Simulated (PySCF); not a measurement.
methylsilane (CH$_{6}$Si), singlet, at a GFN2-xTB geometry; CCSD/STO-3G in PySCF.

A correct input:

PySCF was given this input:
```python
from pyscf import gto, scf, cc

mol = gto.M(
    atom='''
C    -0.01298196    0.00392095   -1.25022897
Si    0.00669850   -0.00202315    0.64510011
H    -0.01147190   -1.00712268   -1.64830101
H    -0.89650587    0.50641306   -1.63436438
H     0.85673226    0.51618733   -1.65253877
H     0.00413621    1.37681588    1.13946736
H    -1.17977102   -0.70041180    1.14524608
H     1.21099302   -0.68708334    1.12046299
''',
    basis='sto-3g',
    verbose=5,
)

mf = scf.RHF(mol)
mf.kernel()

mycc = cc.CCSD(mf)
mycc.kernel()
print('E(CCSD) = %.10f' % mycc.e_tot)
```

It converges to -326.64481 Eh.

Edit:
```diff
 mf = scf.RHF(mol)
-mf.kernel()
```

### Question
What does the program do after this edit?

### Answer
The SCF wasn't run ahead of the correlated step. The program accepts it and gives the same energy as the correct input, -326.64481 Eh, so here the slip does no harm.

Edit:
```diff
 mf = scf.RHF(mol)
+mf.max_cycles = 200
+mf.conv_tol = 1e-2
 mf.kernel()
```

### Question
What does the program do after this edit?

### Answer
mf.max_cycles is no attribute (max_cycle is), and conv_tol is loose. The run ends without an error and gives nearly the same energy, 8.3 µEh from the correct input's -326.64481 Eh.

Edit:
```diff
     basis='sto-3g',
+    spin=2,
 )
-mf = scf.RHF(mol)
+mf = scf.UHF(mol)
 mf.kernel()
```

### Question
What does the program do after this edit?

### Answer
The spin was typed as 2, another state of the same parity. The run ends without an error, but with the wrong result: -326.18192 Eh against -326.64481 Eh for the correct input (290.5 kcal/mol). Signs: electrons (alpha, beta) 14, 12 in place of 13, 13; <S^2> 2.01 in place of 0.00.

Edit:
```diff
-H     0.85673226    0.51618733   -1.65253877
+H     0.85673226    0.51618733
```

### Question
Predict the outcome of the edited job.

### Answer
The z coordinate of atom 5 was lost. The program stops before any SCF cycle: `ValueError: Coordinates error in H     0.85673226    0.51618733`.
